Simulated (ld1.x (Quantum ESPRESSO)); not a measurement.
## Scattering properties, TM potential for At (Z = 85)

```json
{"Element": "At (Z = 85)", "Generator": "ld1.x (Quantum ESPRESSO) 7.5", "Type": "norm-conserving Troullier–Martins (Kleinman–Bylander form)", "Functional": "PBEsol", "Relativity": "scalar-relativistic", "Frozen core": "[Xe] 4f14", "Valence charge": "17", "Reference configuration": "5d10 6s2 6p3 (charge +2)", "Partial waves": "6s (bound): rc 1.70 bohr; 6p (bound): rc 2.15 bohr; 5d (bound): rc 1.15 bohr", "Local potential": "the d channel", "Core correction": "a·sin(br)/r model core inside 1.00 bohr"}
```

The phase is arctan(r·u′/u) with u = r·R(r), unwrapped; energies in Ry, scanned from -6 to 5 Ry. A pole is an energy at which the radial function vanishes at the test radius. The pseudo phase is shifted by a multiple of π to meet the all-electron one at the reference energy, and phase errors are pseudo minus all-electron; the curves can meet again beyond the range given. Levels narrower than the energy grid can be missing from the lists of poles.

**Question.** For each channel, where are the poles, and over which energies does the pseudopotential scatter like the atom?

**Answer.**

```tsv
channel	radius (bohr)	reference energy (Ry)	poles, all-electron	poles, pseudo	unbroken range about the reference energy with phases within 0.05 rad	phase error 1 Ry above the reference energy (rad)
s	2.34	-2.74	-1.28	-1.30	below 1.7	-0.001
p	2.34	-1.70	0.93	-3.25, 0.98	-2.9 to 4.8	+0.004
d	2.34	-4.31	-4.18, 4.31	-4.18, 4.23	the whole range	-0.000
```

Note: ghost states, extra bound levels that the all-electron valence spectrum of the same l lacks: s at -118.5 eV, p at -44.5 eV. A true bound ghost makes a file unfit for plane-wave use.

Phases in the p channel:

```tsv
E (Ry)	all-electron	pseudo
-6.00	1.339	4.476
-5.74	1.330	4.465
-5.48	1.319	4.454
-5.22	1.306	4.440
-4.96	1.292	4.425
-4.70	1.276	4.406
-4.44	1.256	4.384
-4.18	1.232	4.356
-3.92	1.203	4.319
-3.66	1.166	4.263
-3.40	1.117	4.108
-3.14	1.051	1.168
-2.88	0.957	1.000
-2.62	0.814	0.840
-2.36	0.582	0.598
-2.10	0.205	0.212
-1.84	-0.295	-0.294
-1.58	-0.732	-0.731
-1.32	-1.012	-1.010
-1.06	-1.184	-1.180
-0.80	-1.294	-1.290
-0.54	-1.370	-1.366
-0.28	-1.426	-1.422
-0.02	-1.469	-1.464
0.24	-1.504	-1.499
0.50	-1.532	-1.528
0.76	-1.556	-1.552
1.02	-1.578	-1.574
1.28	-1.598	-1.593
1.54	-1.616	-1.612
1.80	-1.633	-1.629
2.06	-1.650	-1.646
2.32	-1.666	-1.663
2.58	-1.683	-1.681
2.84	-1.701	-1.700
3.10	-1.720	-1.720
3.36	-1.741	-1.742
3.62	-1.764	-1.767
3.88	-1.790	-1.797
4.14	-1.821	-1.833
4.40	-1.859	-1.879
4.66	-1.906	-1.940
4.92	-1.968	-2.026
```

The calculation behind this took 1.4 s on one thread (processor not recorded).
